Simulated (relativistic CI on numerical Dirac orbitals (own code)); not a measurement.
**Calculated levels, Lv84+**

Computed by Dirac-Coulomb-Breit CI, orbitals from a KLI potential per configuration, model QED, unscaled Slater integrals (own radial code, finite nucleus).

CI space (outside the closed core [Ar] 3d10): 4s2 4p2, 4s2 4p 4d, 4s 4p3, 4s2 4d2, 4s2 4p 4f, 4p4, 4s 4p2 4d, 4s2 4f2, 4s 4p2 4f, 4s2 4d 4f, 4p2 4d2, 4s 4p 4d2, 4p2 4f2, 4p3 4d, 4s 4p 4d 4f, 4p3 4f. Levels of other configurations are missing.

The lowest level is 4s2 4p2 3P_0, with 67 % of that term; Hund's rules for 4s2 4p2 give 3P with J = 0, in agreement.

```tsv
No.	Configuration	Term	J	E (eV)	%	Next component (%)	Lifetime (s)
1	4s2 4p2	3P	0	0.00	67	33 1S	
2	4s2 4p2	3P	1	1176.38	100		1.24e-10
3	4s2 4p2	1D	2	1183.33	66	34 3P	3.47e-10
4	4s 4p3	3P°	2	1396.47	49	23 5S°	1.01e-11
5	4s 4p3	1P°	1	1422.45	30	28 3D°	3.40e-14
6	4s2 4p 4d	3F°	2	1486.51	75	20 1D°	1.25e-11
7	4s2 4p 4d	3D°	1	1525.07	48	31 1P°	1.09e-14
8	4s2 4p 4d	3P°	2	1708.82	48	35 3D°	3.18e-13
9	4s 4p2 4d	3D	1	1709.05	49	33 5F	4.68e-12
10	4s2 4p 4d	3F°	3	1711.53	47	31 1F°	3.75e-13
11	4s 4p2 4d	3D	2	1717.34	30	17 3F	4.28e-12
12	4s 4p2 4d	3D	3	1926.59	39	16 5D	3.77e-13
13	4s 4p2 4d	3D	2	1941.97	26	24 3F	3.47e-13
14	4s2 4p 4f	3G	3	2031.96	73	19 1F	5.01e-13
15	4s2 4p 4f	3F	2	2045.77	45	32 1D	5.09e-13
16	4s2 4p 4f	3D	3	2105.80	53	30 3F	9.85e-13
17	4s2 4p 4f	3G	4	2106.81	42	32 1G	1.24e-12
18	4s 4p2 4f	3F°	2	2255.85	47	30 5G°	4.18e-13
19	4s 4p2 4f	3F°	3	2259.57	30	16 3G°	4.84e-13
20	4s 4p2 4f	3F°	4	2325.88	40	17 5D°	1.14e-12
21	4s 4p2 4f	3F°	3	2333.90	26	23 1F°	9.96e-13
22	4s2 4p2	3P	2	2367.04	66	34 1D	1.36e-11
23	4s2 4p2	1S	0	2384.07	67	33 3P	2.31e-11
24	4s 4p3	3D°	2	2561.18	50	47 5S°	8.57e-14
25	4s 4p3	3D°	3	2579.85	98	1 4s2 4p 4d 3D°	1.01e-13
26	4s 4p3	3P°	0	2588.68	95	5 4s2 4p 4d 3P°	4.45e-14
27	4s 4p3	3P°	1	2606.06	35	24 3S°	2.49e-14
28	4s 4p3	1D°	2	2606.48	71	13 3D°	1.92e-14
29	4s 4p3	3S°	1	2610.19	30	30 3P°	1.58e-14
30	4s2 4p 4d	3D°	2	2695.35	49	19 1D°	1.22e-14
```

Energies count from the lowest computed level; ° marks odd parity; lifetimes are radiative, by E1, M1, E2, M2 decay to levels of this space only.

The mean weight of the leading LS term, summed over parents, in these 30 levels is 53 %, and that of the leading jj configuration (from the same eigenvectors) 98 %, so jj coupling describes them better and the LS labels are nominal.

At this charge energies of transitions that change n are usually good to better than 1 %, and those within a shell (Δn = 0) to a few per cent.

LS names give the leading component of a level, which can be under half, so a name can repeat, a term be missing and a line seem to break the LS rules.

Timing: the calculation behind this took 1.6 s (wall time) on one thread (processor not recorded).
